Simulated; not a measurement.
The numbers below are computed, except where a source is named.
All-electron atom: Bk24+ in [Xe] 4f14 5d5. Code: a radial shooting solver on a logarithmic mesh with Libxc functionals. Model: non-relativistic Kohn-Sham, TPSS, spin-polarised, spherical densities, point nucleus; open shells are filled with parallel spins first (spin-orbit coupling, left out, can overturn this in heavy ions); meta-GGA in the generalised Kohn-Sham scheme; relativity is left out, which matters for an element this heavy.

Normalised radial functions P(r) = r R(r), r in bohr:

r           4f up  4f down  5d down
0.0006734  0.0000   0.0000   0.0000
0.0007715  0.0000   0.0000   0.0000
0.0008769  0.0000   0.0000   0.0000
0.001005   0.0000   0.0000   0.0000
0.001151   0.0000   0.0000   0.0000
0.001308   0.0000   0.0000   0.0000
0.001499   0.0000   0.0000   0.0001
0.001703   0.0000   0.0000   0.0001
0.001952   0.0000   0.0000   0.0001
0.002218   0.0000   0.0000   0.0002
0.002541   0.0000   0.0000   0.0003
0.002911   0.0000   0.0000   0.0004
0.003309   0.0000   0.0000   0.0005
0.003791   0.0000   0.0000   0.0008
0.004309   0.0000   0.0000   0.0012
0.004936   0.0000   0.0000   0.0017
0.005656   0.0000   0.0000   0.0025
0.006428   0.0001   0.0001   0.0036
0.007364   0.0001   0.0001   0.0052
0.00837    0.0002   0.0002   0.0074
0.009589   0.0004   0.0004   0.0108
0.01099    0.0006   0.0006   0.0155
0.01249    0.0010   0.0010   0.0217
0.01431    0.0016   0.0016   0.0308
0.01626    0.0026   0.0026   0.0424
0.01863    0.0042   0.0042   0.0591
0.02117    0.0066   0.0067   0.0801
0.02426    0.0107   0.0107   0.1091
0.02779    0.0170   0.0170   0.1465
0.03158    0.0261   0.0261   0.1905
0.03618    0.0406   0.0406   0.2471
0.04113    0.0609   0.0609   0.3093
0.04712    0.0922   0.0923   0.3827
0.05398    0.1374   0.1375   0.4591
0.06135    0.1967   0.1968   0.5268
0.07029    0.2822   0.2824   0.5835
0.07989    0.3883   0.3886   0.6095
0.09153    0.5321   0.5325   0.5924
0.104      0.6978   0.6984   0.5203
0.1192     0.9036   0.9043   0.3744
0.1365     1.1316   1.1325   0.1574
0.1552     1.3527   1.3538  -0.0976
0.1778     1.5740   1.5750  -0.3893
0.2021     1.7460   1.7468  -0.6378
0.2315     1.8637   1.8644  -0.8158
0.2652     1.8918   1.8925  -0.8487
0.3015     1.8254   1.8265  -0.7147
0.3454     1.6595   1.6608  -0.3974
0.3925     1.4316   1.4327   0.0272
0.4497     1.1446   1.1446   0.5344
0.5152     0.8487   0.8468   0.9980
0.5856     0.5932   0.5897   1.3067
0.6709     0.3698   0.3659   1.4367
0.7625     0.2149   0.2118   1.3664
0.8736     0.1072   0.1051   1.1327
0.9929     0.0489   0.0477   0.8357
1.138      0.0181   0.0176   0.5267
1.303      0.0056   0.0054   0.2839
1.481      0.0015   0.0015   0.1351
1.697      0.0003   0.0003   0.0507
1.929      0.0001   0.0000   0.0164
2.21       0.0000   0.0000   0.0039

4f up: eigenvalue -1109.9 eV, 0 radial nodes, <r> = 0.313 bohr, 90 % of the charge inside 0.477 bohr. 4f down: eigenvalue -1108.2 eV, 0 radial nodes, <r> = 0.312 bohr, 90 % of the charge inside 0.476 bohr. 5d down (empty): eigenvalue -642.12 eV, 2 radial nodes at r = 0.148, 0.390 bohr, <r> = 0.704 bohr, 90 % of the charge inside 0.998 bohr.

Run time: the run behind this needed 0.29 s of wall time on one thread (processor not recorded).
